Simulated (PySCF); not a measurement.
The PySCF input:
```python
from pyscf import gto, scf, dft

mol = gto.Mole()
mol.atom = '''
    Ge    0.000000    0.000000    0.000000
'''
mol.basis = 'cc-pvtz'
mol.charge = 1
mol.spin = 3
mol.verbose = 4
mol.build()

mf = dft.UKS(mol)
mf.xc = 'tpss'
mf.kernel()
mf.analyze()
```

Question: What is the computed total energy (TPSS/cc-pVTZ in PySCF)?

Answer: -2076.4062 Eh

Question: What is the computed <S^2> (TPSS/cc-pVTZ)?

Answer: 3.751

These values belong to the quartet of Ge⁺ (4s¹4p²), an excited state: the ion's ground state is a doublet (4s²4p¹).
